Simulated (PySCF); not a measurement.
Highest harmonic wavenumber (cm⁻¹) of eight boron compounds: PBE-D3(BJ) beside PBE0-D3(BJ), computed with PySCF for isolated molecules in the bases named; differences from unrounded values. The eight are the first of their class met in an unordered collection, after screening for sound electronic states; none was chosen by its value. Each level has its own optimised geometry.

```tsv
molecule	basis	PBE0-D3(BJ)	PBE-D3(BJ)	difference
C₂H₄BF₂N, SMILES NB(/C=C\F)F	def2-SVP	3766	3644	-122
C2H6BClO, SMILES CCB(O)Cl	def2-SVP	3889	___	___
B(F)(OH)(OEt) (C₂H₆BFO₂), SMILES CCOB(O)F	def2-SVP	3929	3763	-166
B(Cl)(Me)(NCO) (C2H3BClNO), SMILES CB(Cl)N=C=O	def2-SVP	3186	___	___
B(H)(F)2(HOMe) (CH₅BF₂O), SMILES CO.FBF (of its parts, which are bonded in the computed structure), neutral, multiplicity 1	def2-SVP	3851	___	___
B(H)2(Me)(HOMe) (C2H9BO), SMILES BC.CO (of its parts, which are bonded in the computed structure), neutral, multiplicity 1	def2-SVP	3848	3671	-177
B(OH)(OMe)(NH2) (CH6BNO2), SMILES COB(N)O	def2-SVP	3961	3792	-169
B(Cl)(vinyl)(NH2) (C₂H₅BClN), SMILES C=CB(N)Cl	def2-SVP	3747	3625	-123
```

Question: Some entries are withheld; supply them. (The exact figures need the calculation; the answer reports its results.)

Answer: 
- B(H)(F)2(HOMe) (CH₅BF₂O), SMILES CO.FBF (of its parts, which are bonded in the computed structure), neutral, multiplicity 1, PBE-D3(BJ): 3681
- B(H)(F)2(HOMe) (CH₅BF₂O), SMILES CO.FBF (of its parts, which are bonded in the computed structure), neutral, multiplicity 1, difference: -170
- B(Cl)(Me)(NCO) (C2H3BClNO), SMILES CB(Cl)N=C=O, PBE-D3(BJ): 3096
- B(Cl)(Me)(NCO) (C2H3BClNO), SMILES CB(Cl)N=C=O, difference: -90
- C2H6BClO, SMILES CCB(O)Cl, PBE-D3(BJ): 3713
- C2H6BClO, SMILES CCB(O)Cl, difference: -176

PBE-D3(BJ) lies below PBE0-D3(BJ) in 8 and above it in 0 of the eight; the mean signed difference is -149 and the largest -177 cm⁻¹.
